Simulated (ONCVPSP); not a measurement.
# BLYP ONCV dataset for Se, fully relativistic all-electron reference.

Se (Z = 34), optimised norm-conserving Vanderbilt (ONCV), made with ONCVPSP 4.0.1 (BLYP, fully relativistic). Core [Ne] 3s2, reference 3p6 3d10 4s2 4p2 (charge +2). Waves: 4s: rc 1.45 bohr, ncon 4, nbas 7, qcut 4.2 1/bohr, 2 projectors, debl 2.6 Ha; 3p+4p: rc 1.05 bohr, ncon 4, nbas 7, qcut 16.4 1/bohr, 2 projectors; 3d: rc 0.85 bohr, ncon 4, nbas 9, qcut 15.4 1/bohr, 2 projectors, debl 2.8 Ha. Local part: polynomial inside 0.70 bohr (lpopt 5, dvloc0 1 Ha). Core correction: Teter function, fcfact 3.5, rcfact 1.45.

Open shells are filled in proportion to 2j + 1.

All-electron outer shells of the reference configuration (BLYP, scalar-relativistic, ld1.x):

```csv
shell,level (eV),outermost node (bohr),outermost maximum (bohr)
2p,-1437.04,–,0.13
3s,-235.89,0.24,0.50
3p,-175.46,0.21,0.50
3d,-75.67,–,0.45
4s,-37.57,0.70,1.47
4p,-25.38,0.73,1.69
```

What the tests gave:

```
Cutoffs needed             : 117 Ha and 387 Ha (the cutoffs (Ha) at which the residual kinetic energy of the hardest occupied pseudo-wave falls to 1 and 0.1 mHa per electron)
Ghost test                 : ghosts flagged at negative energy: s at -183.3 eV; no localised positive-energy state flagged; a true bound ghost makes a file unfit for plane-wave use
Largest excitation error   : +91 meV (all-electron minus pseudo) for 3p6 3d9 4s2 4p4, out of 4 test configurations
rms error of d²Exc/dni dnj : 8.74 mHa without and 7.82 mHa with the model core
```

Generation and tests took about 7.7 s on one core of a shared server CPU.
